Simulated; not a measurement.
Consider the formal exchange of groups at the Si–C bond: `FC(F)(F)[SiH2]Cl` + `C=[C](F)[SnH2][CH3]` → `[CH3][SnH2][SiH2]Cl` + `C=C(F)C(F)(F)F`.

Isolated molecules relaxed with PBE0-D4/def2-TZVP; ΔE leaves out vibrations. CCSD(T)/CBS is the MP2 limit (def2-TZVPP, def2-QZVPP) plus CCSD(T) − MP2 in def2-TZVPP, frozen cores. Functionals use def2-TZVPP. B3LYP here is the variant with VWN-RPA as its local correlation; programs differ in this. Elements past krypton have def2 core potentials. For Sn outer-core shells are correlated without core-valence functions, which leaves a few kJ/mol of doubt a bond. Each species was taken in one conformer, which may not be the lowest.

```tsv
level	ΔE (eV)
PBE0-D4	-0.60
PBE	-0.52
r2SCAN	-0.53
PBE0	-0.60
B3LYP	-0.47
HF/def2-TZVPP	-0.56
SCS-MP2/def2-TZVPP	-0.44
MP2/def2-QZVPP	-0.45
```

**Question.** What does CCSD(T)/CBS give? (An estimate is asked.)

**Answer.** The calculation gave: -0.46 eV. The listed levels differ from it by -0.14, -0.06, -0.07, -0.14, -0.01, -0.10, 0.02, 0.01 eV.

Largest T1 diagnostic among the species: 0.013.

In def2-TZVPP, CCSD(T) changes the Hartree–Fock value by +0.08 eV (the triples alone add +0.02 eV) and MP2 changes it by +0.10 eV. From PBE to PBE0 (25 % exact exchange), in def2-TZVPP and without D4, ΔE moves by −0.08 eV.

CCSD(T)/CBS has its own doubt, a few kJ/mol and more with outer-core shells, so smaller differences from it don't rank the levels.

Wall-clock times of runs on species here (8 to 12 atoms): PBE0-D4/def2-TZVPP single point (4 runs), 2.5 to 6.5 s each; MP2/def2-QZVPP single point (4 runs), 20 to 55 s each; PBE0-D4/def2-TZVP vibrational analysis (2 runs), 1.9 to 3.5 min each; CCSD(T)/def2-TZVPP single point (4 runs), 3.3 to 9.9 min each. They ran on 4 threads of various AMD EPYC and Arm Neoverse processors (where recorded). Some hosts were shared, so the times are rough. The program was a development build.
